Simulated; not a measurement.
`C[O][Al-]([CH3])([CH3])[PH3+]`, relaxed with RKS PBE0-D4/def2-TZVP from a PBE-D4/def2-SVP geometry. The force threshold is 0.005 eV/Å; the program also tests the step.

Total charge 0; spin multiplicity 1.

Start:

```xyz
18

C    -1.956   -1.301    0.787
O    -1.337   -0.069    0.570
Al   -0.062    0.435   -0.529
C     0.520   -0.826   -1.935
C     0.144    2.387   -0.669
P     1.498   -0.069    1.511
H    -1.869   -2.005   -0.077
H    -3.045   -1.166    0.988
H    -1.535   -1.834    1.677
H     1.548   -0.598   -2.288
H     0.508   -1.888   -1.608
H    -0.143   -0.757   -2.825
H    -0.143    2.902    0.272
H    -0.507    2.797   -1.472
H     1.184    2.688   -0.919
H     2.907   -0.099    1.799
H     1.181   -1.336    2.095
H     1.107    0.738    2.624
```

(1) How much energy does the relaxation release, and in how many steps? (Estimate.)

(2) Which bonds change most? (Estimate.)

(3) Give the relaxed structure. (Estimate.)

Results:

(1) The program gave: 8.00 kJ/mol, in 22 steps, 1 of them rejected.

(2) The calculation gave: O2–Al3 from 1.758 to 1.723 Å; P6–H16 from 1.438 to 1.413 Å; C1–H9 from 1.120 to 1.099 Å; P6–H17 from 1.431 to 1.411 Å.

(3) The calculation gave: 
```xyz
18

C    -2.071   -1.288    0.694
O    -1.444   -0.057    0.536
Al   -0.116    0.422   -0.451
C     0.517   -0.841   -1.817
C     0.125    2.359   -0.617
P     1.566   -0.057    1.495
H    -1.765   -2.026   -0.062
H    -3.160   -1.176    0.619
H    -1.857   -1.720    1.682
H     1.523   -0.588   -2.169
H     0.544   -1.878   -1.466
H    -0.137   -0.823   -2.696
H    -0.137    2.886    0.305
H    -0.519    2.762   -1.406
H     1.152    2.631   -0.879
H     2.975    0.052    1.494
H     1.483   -1.344    2.068
H     1.321    0.684    2.670
```

Wall-clock times of runs on this molecule (18 atoms): PBE0-D4/def2-SVP single point, 1.7 s; PBE0-D4/def2-TZVP relaxation, 1.7 min. They ran on 4 threads of Intel Xeon Platinum 8488C. The hosts were shared with other jobs. The program was a development build.
